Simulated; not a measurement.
Values are calculated unless marked as measured or tabulated.
Species: Po I. Configuration: [Hg] 6p4 (the NIST ground configuration).

Code: a radial shooting solver on a logarithmic mesh with Libxc functionals. Model: Dirac Kohn-Sham, PBE, spin-unpolarised, spherical densities, point nucleus; open shells are shared between the two j in proportion to 2j + 1; speed of light set to 116.481 atomic units (0.85 times the physical value, a model run).

Energy parts (hartree):
| part | energy |
|---|---|
| total | -23087.5871 |
| kinetic | 29888.5292 |
| electron-nucleus | -61239.5863 |
| Hartree | 8688.2687 |
| exchange-correlation | -424.7986 |

Orbitals (lengths in bohr, moments of r in powers of bohr):
orbital,occ.,eigenvalue (hartree),<r^4>
1s1/2,2,-3623.419,2.542e-07
2s1/2,2,-673.1065,0.00003416
2p1/2,2,-645.6403,0.00001939
2p3/2,4,-503.3472,0.00004200
3s1/2,2,-163.5752,0.001280
3p1/2,2,-151.5983,0.001096
3p3/2,4,-119.4196,0.001933
3d3/2,4,-101.3605,0.001255
3d5/2,6,-95.39606,0.001465
4s1/2,2,-38.41107,0.02797
4p1/2,2,-33.24038,0.02917
4p3/2,4,-25.20031,0.04977
4d3/2,4,-17.39913,0.05642
4d5/2,6,-16.08784,0.06522
5s1/2,2,-7.03268,0.6256
4f5/2,6,-6.13501,0.09289
4f7/2,8,-5.84031,0.1003
5p1/2,2,-5.20330,0.8172
5p3/2,4,-3.60392,1.485
5d3/2,4,-1.24149,3.934
5d5/2,6,-1.06871,4.864
6s1/2,2,-0.70455,27.52
6p1/2,1.33333,-0.31451,71.38
6p3/2,2.66667,-0.17090,193.2

The highest occupied level is 6p3/2 at -4.650 eV. The density falls to 0.001 e/bohr^3 at r = 4.72 bohr.

Time and hardware: the calculation behind this took 0.26 s of wall time on one thread (processor not recorded).
